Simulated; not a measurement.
ZnMe(SeMe) (C₂H₆SeZn). Total charge 0; triplet. Geometry PBE-D4/def2-SVP, that of the neutral singlet; atoms count from 1.

Cartesian coordinates in Å:
```
Zn 0.0041 0.5039 0.8352
C 1.7884 1.1334 1.2818
H 2.1608 1.8517 0.5231
H 2.5059 0.2895 1.3391
H 1.7877 1.6466 2.2656
Se -2.1098 -0.2512 0.2950
C -1.5864 -1.1595 -1.3941
H -1.1682 -0.4444 -2.1260
H -2.5148 -1.5915 -1.8122
H -0.8678 -1.9785 -1.2073
```

At PBE0-D4/def2-TZVP a singlet of charge 0 lies 4.02 eV below the triplet at the same geometry.

Estimate the Mulliken populations from the PBE0/def2-TZVP orbitals of the program.


| atom | charge (e) | spin (α − β) | d electrons |
| --- | --- | --- | --- |
| Zn1 | 0.09 | 0.51 | 10.01 |
| C2 | -0.57 | -0.03 | – |
| H3 | 0.14 | 0.00 | – |
| H4 | 0.14 | 0.00 | – |
| H5 | 0.15 | 0.00 | – |
| Se6 | 0.00 | 1.29 | – |
| C7 | -0.29 | 0.05 | – |
| H8 | 0.12 | 0.06 | – |
| H9 | 0.10 | 0.05 | – |
| H10 | 0.12 | 0.06 | – |
Mulliken values and Mayer orders depend strongly on the basis.

Where does the spin sit?

Summed by element: Zn 0.51, C 0.02, H 0.18, Se 1.29, of 2 unpaired in all. Largest on single atoms: Se6 1.29, Zn1 0.51, H10 0.06.

And the Mayer bond orders between bonded heavy atoms (over 0.3)?

Zn1–C2 0.95 (1.94 Å); Zn1–Se6 1.20 (2.31 Å); Se6–C7 0.53 (1.99 Å).
